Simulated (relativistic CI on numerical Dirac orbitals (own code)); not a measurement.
# Th⁷⁹⁺: sensitivity of the levels to the model

Base calculation: Dirac-Coulomb-Breit CI, orbitals from a KLI potential per configuration, QED by a radiative potential, unscaled Slater integrals.

CI space (outside the closed core [Ne]): 3s, 3p, 3d, 4s, 4p, 4d, 4f, 5s, 5p, 5d, 5f, 5g, 6s, 6p, 6d. Levels of other configurations are missing.

The lowest level and the first level of each name with at least 55 % of one term (blank where a level has no safe partner in the second run):

```csv
Level,Base (eV),Shift (eV)
3s ²S1/2,0.00,0.00
3p ²P°1/2,220.47,-8.73
3p ²P°3/2,1185.93,+0.96
3d ²D3/2,1423.74,+3.37
3d ²D5/2,1631.86,+8.20
4s ²S1/2,5287.33,+7.81
4p ²P°1/2,5377.61,+4.39
4p ²P°3/2,5773.01,+7.98
4d ²D3/2,5863.06,+9.23
4d ²D5/2,5952.95,+11.08
4f ²F°5/2,5998.05,+12.35
4f ²F°7/2,6037.83,+12.60
5s ²S1/2,7626.91,+10.32
5p ²P°1/2,7671.91,+8.65
```

At this charge energies of transitions that change n are usually good to better than 1 %, and those within a shell (Δn = 0) to a few per cent.

Task: One thing was changed in a second run, which moved the levels as shown. Which?
A. QED terms removed
B. non-relativistic limit
C. configuration mixing switched off
D. Breit term removed

Result: D. Breit term removed. The Breit term mainly narrows fine-structure intervals, so removing it widens them.

Time and hardware: of two timed runs behind this, the shorter needed 0.27 s of wall time and the longer 0.62 s, on one thread (processor not recorded).
